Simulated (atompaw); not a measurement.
**Logarithmic derivatives: Am, PAW (atompaw)**

americium (Am), PAW, made with atompaw 4.2.0.5 (PBE, scalar-relativistic). Core [Xe] 4f14 5d10, reference 5f7 6s2 6p6 6d0 7s1.5 7p0 (charge +0.5). Waves: 6s (bound): rc 2.15 bohr; 7s (bound): rc 3.00 bohr; 6p (bound): rc 2.80 bohr; 7p (bound, empty): rc 3.00 bohr; 6d (bound, empty): rc 3.00 bohr; 6d channel at 3.7 Ry: rc 3.00 bohr; 5f (bound): rc 1.85 bohr; 5f channel at 2.45 Ry: rc 3.00 bohr. Local part: bessel scheme, radius 2.80 bohr. Core correction: smooth core density matched at 2.95 bohr. Augmentation charge: besselshape compensation charge, radius 2.70 bohr; PAW radius 3.00 bohr; waves and projectors: custom rrkj gramschmidtortho.

The phase is arctan(r·u′/u) with u = r·R(r), unwrapped; energies in Ry, scanned from -6 to 5 Ry. A pole is an energy at which the radial function vanishes at the test radius. The pseudo phase is shifted by a multiple of π to meet the all-electron one at the reference energy, and phase errors are pseudo minus all-electron; the curves can meet again beyond the range given. Levels narrower than the energy grid can be missing from the lists of poles.

| channel | radius (bohr) | reference energy (Ry) | poles, all-electron | poles, pseudo | unbroken range about the reference energy with phases within 0.05 rad | phase error 1 Ry above the reference energy (rad) |
| --- | --- | --- | --- | --- | --- | --- |
| s | 3.01 | -0.47 | -3.92, 2.09 | -3.92, 1.78 | below 2.4 | -0.017 |
| p | 3.01 | -0.21 | -1.70, 3.92 | -1.70, 2.92 | below 0.7 | -0.062 |
| d | 3.01 | -0.28 | 0.72 | 0.73 | the whole range | +0.003 |
| f | 3.01 | -0.41 | -0.32, 3.73 | -0.32, 3.83 | below 1.3 | +0.015 |

Phases in the d channel:

```tsv
E (Ry)	all-electron	pseudo
-6.00	1.430	1.431
-5.52	1.423	1.424
-5.04	1.415	1.417
-4.56	1.407	1.408
-4.08	1.396	1.397
-3.60	1.382	1.384
-3.12	1.365	1.367
-2.64	1.343	1.345
-2.16	1.310	1.312
-1.68	1.258	1.260
-1.20	1.155	1.157
-0.72	0.846	0.849
-0.24	-0.638	-0.638
0.24	-1.391	-1.389
0.72	-1.571	-1.568
1.20	-1.667	-1.663
1.68	-1.750	-1.746
2.16	-1.860	-1.855
2.64	-2.075	-2.068
3.12	-2.773	-2.764
3.60	-3.985	-3.985
4.08	-4.380	-4.379
4.56	-4.523	-4.521
```

The atompaw run behind this needed 11 s on one thread (processor not recorded).
